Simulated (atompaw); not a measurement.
# americium (Am): one change to a PAW (atompaw) potential, before and after

atompaw 4.2.0.5 input, output lines left out:

```
Am 95
LDA-PW scalarrelativistic loggrid 2001 logderivrange -6 5 276
7 7 6 5 0 0
7 0 0.5
7 1 0
6 2 0
5 3 7
0 0 0
c
c
c
c
c
v
v
c
c
c
c
v
v
c
c
c
v
c
v
3
3.00 3.00 2.70 1.65
n
n
y
0.45
n
y
0.95
n
bloechl sinc
4 -0.5 troulliermartins
```

Change: local potential troulliermartins scheme with l = 4 at -0.5 Ry, radius 1.98 bohr.

Cutoffs: the cutoffs (Ry, on a coarse ladder) from which the occupation-weighted sum of valence levels, in a spherical-Bessel basis at the reference potential, stays within 10 and 1 mRy of its value at 400 Ry; they do not see the model core or the augmentation charge, which bear on the density cutoff.

Q: What does the change do?

A: The potential gets harder (35 Ry and 40 Ry → 80 Ry and 100 Ry); a bound ghost appears in s, which as a rule spoils a file; the range in which the s phases agree widens (upper end 1.5 → 4.5); the range in which the p phases agree narrows (upper end 3.4 → 0.0). A state that the projectors do not describe sees the local part alone, so a deeper or shallower local part can create or remove a ghost.

| quantity | base | changed |
| --- | --- | --- |
| cutoff, loose | 35 Ry | 80 Ry |
| cutoff, tight | 40 Ry | 100 Ry |
| loose cutoff by channel (10 mRy a level) | s 12 Ry, p 15 Ry, f 25 Ry | s 60 Ry, p 40 Ry, f 50 Ry |
| bound ghosts | none | s |
| s: phases at 3.01 bohr within 0.05 rad from the reference energy up to (Ry; the scan ends near 5) | 1.5 | 4.5 |
| p: phases at 3.01 bohr within 0.05 rad from the reference energy up to (Ry; the scan ends near 5) | 3.4 | 0.0 |
| d: phases at 3.01 bohr within 0.05 rad from the reference energy up to (Ry; the scan ends near 5) | 2.5 | 2.2 |
| f: phases at 3.01 bohr within 0.05 rad from the reference energy up to (Ry; the scan ends near 5) | 4.5 | 4.8 |
| lowest overlap eigenvalue by channel | s 0.42, p 0.62, d 0.70, f 1.00 | s 0.04, p 0.12, d 0.28, f 1.00 |

 A true bound ghost makes a file unfit for plane-wave use even where its test errors are small: the radial tests pick states by their node count and pass the ghost by. The cutoffs see the waves, projectors and local potential, not the compensation charge or the core.

The phases are scanned on a grid, which can step over a narrow ghost, so a range of agreement may be shorter than given.

Cost: of two timed runs behind this, the shorter needed 9.3 s of wall time and the longer 9.4 s, on one thread (processor not recorded).
